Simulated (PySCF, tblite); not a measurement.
Isomers of [C6H7NO]- (charge -1 and doublet state), one GFN2-xTB conformer each. Single-point energies are computed at B3LYP/pcH-1 (PySCF, gas phase, no added dispersion term), electronic only. GFN2-xTB treats the open shell by occupation alone, and not every SCF solution was tested for stability.

Task: Rank them by B3LYP/pcH-1 energy, lowest first (kJ/mol).
A. `[CH3:1][C:2]([O-:3])[c:4]1[cH:5][cH:6][nH:7][cH:8]1` (charge -1 and doublet state) with C1–C2–C4–C5 179°
B. `[CH3:1]/[CH:2]=[C:3]1[CH:4]=[C:5]/1[NH:6][CH:7][O-:8]` (charge -1 and doublet state) with C4–C5–N6–C7 8°, C5–N6–C7–O8 174°

Result: A (0.0), B (221.9).

As drawn, the higher has a three-membered ring, which the lower lacks. GFN2-xTB itself gives, in the same order: 0.0, 226.6. Both levels put the same isomer lowest.

Task: What happens when harmonic zero-point energies from GFN2-xTB frequencies are added?

Result: 
| SMILES | ZPE (kJ/mol) | electronic (kJ/mol) | with ZPE (kJ/mol) |
| --- | --- | --- | --- |
| C[C]([O-])c1cc[nH]c1 | 294.6 | 0.0 | 0.0 |
| C/C=C1C=C/1N[CH][O-] | 286.3 | 221.9 | 213.6 |

The zero-point energies span 8.3 kJ/mol. The order is unchanged.

Wall time of the runs with 15 atoms in the input: PySCF (2 runs), 72 s to 2.4 min each. They ran on one thread of Arm Neoverse V1 or Intel Xeon at 2.5 GHz. The times give a sense of scale. The hosts were shared, so the times are rough.
